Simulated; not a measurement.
cis-PdBr2(CNMe)2 (C4H6Br2N2Pd), 15 atoms. Hardware: 4 threads of AMD EPYC 9R45 on a shared host.

In the def2 sets Pd takes a core potential; there is no spin–orbit coupling.

(1) How many basis functions does each of these runs have, and roughly what does it cost? PBE-D4/def2-TZVP, charge 0 singlet, energy, from earlier orbitals; PBE-D4/def2-TZVP, charge 1 doublet, energy, from earlier orbitals; HSE06-D4/def2-TZVP, charge 0 singlet, energy, from earlier orbitals; CAM-B3LYP-D4/def2-TZVP, charge 0 triplet, energy, from earlier orbitals; PBE-D4/def2-SVP, charge 0 triplet, energy with a search over starts; HF/STO-3G, charge 0 triplet, energy, from earlier orbitals; r2SCAN-D4/def2-TZVP, charge 1 doublet at the geometry of the charge 0 singlet, energy, from earlier orbitals; r2SCAN-D4/def2-TZVP, charge 0 unrestricted singlet, energy, from earlier orbitals; PBE0-D4/def2-TZVP, charge 1 doublet, energy, from earlier orbitals; PBE0-D4/def2-TZVP, charge 0 singlet, energy and forces, from earlier orbitals; B97M-V/def2-TZVP, charge 0 triplet, energy, from earlier orbitals; PBE0-D4/def2-SVP, charge 1 doublet, relaxation, 10 steps.

## Answers

(1) Other jobs shared the machine, so times can vary by a factor of up to 3. A dash marks memory too small to be measured apart from the calling script's.

```csv
run,functions,fitting or Cholesky vectors,wall time,peak host memory (GiB)
"PBE-D4/def2-TZVP, charge 0 singlet, energy, from earlier orbitals",358,2405,3.5 s,–
"HF/STO-3G, charge 0 triplet, energy, from earlier orbitals",99,1197,3.9 s,–
"PBE-D4/def2-TZVP, charge 1 doublet, energy, from earlier orbitals",358,2405,6 s,0.84
"HSE06-D4/def2-TZVP, charge 0 singlet, energy, from earlier orbitals",358,2525,8 s,2.3
"PBE-D4/def2-SVP, charge 0 triplet, energy with a search over starts",209,2298,8.5 s,–
"r2SCAN-D4/def2-TZVP, charge 0 unrestricted singlet, energy, from earlier orbitals",358,2405,12 s,0.97
"PBE0-D4/def2-TZVP, charge 0 singlet, energy and forces, from earlier orbitals",358,2525,12 s,2.2
"CAM-B3LYP-D4/def2-TZVP, charge 0 triplet, energy, from earlier orbitals",358,2512,19 s,2.5
"PBE0-D4/def2-TZVP, charge 1 doublet, energy, from earlier orbitals",358,2525,20 s,2.4
"B97M-V/def2-TZVP, charge 0 triplet, energy, from earlier orbitals",358,2405,24 s,1.3
"r2SCAN-D4/def2-TZVP, charge 1 doublet at the geometry of the charge 0 singlet, energy, from earlier orbitals",358,2405,40 s,2
"PBE0-D4/def2-SVP, charge 1 doublet, relaxation, 10 steps",209,2329,58 s,1.4
```
